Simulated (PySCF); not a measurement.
C₂H₇F₂GaO (SMILES CO.[CH3][Ga]([F])[F]), singlet, at a GFN2-xTB geometry (such geometries of metal compounds can be far from the true shape). Base run: DF-B3LYP/pcseg-0 in PySCF.

Here is a job for PySCF.
```python
from pyscf import gto, scf, dft

mol = gto.Mole()
mol.atom = '''
    Ga    0.031101   -0.090577    0.561390
    F     0.079341    1.681526    0.433000
    F     1.696941   -0.705596    0.487324
    C    -1.508000   -1.083667    1.389262
    H    -2.394436   -0.454288    1.382578
    H    -1.263573   -1.353348    2.415338
    H    -1.695027   -1.992016    0.822151
    C    -0.497225    0.609748   -2.579843
    O     0.169228   -0.213958   -1.629124
    H    -0.364786    1.668481   -2.348944
    H    -1.556755    0.365440   -2.526904
    H    -0.121901    0.392246   -3.582485
    H     1.123334   -0.046827   -1.671249
'''
mol.basis = 'pcseg-0'
mol.charge = 0
mol.spin = 0
mol.verbose = 4
mol.max_memory = 1800
mol.build()

mf = dft.RKS(mol)
mf.xc = 'b3lyp'
mf = mf.density_fit(auxbasis='def2-universal-jkfit')
mf.kernel()
```

The job was repeated with other settings on one machine. Differences are taken from the largest basis of the pcseg family in the series, which isn't the basis-set limit (pcseg-2: -8.553 eV). The cheapest run took roughly 9 core-seconds.

```tsv
setting	basis functions	cost, times the cheapest (rough)	difference in HOMO energy (eV)
pcseg-0	81	1	0.393
pcseg-1	132	2	0.029
pcseg-2	291	4	reference
```

Times come from a shared machine, hold the start-up and are rough.
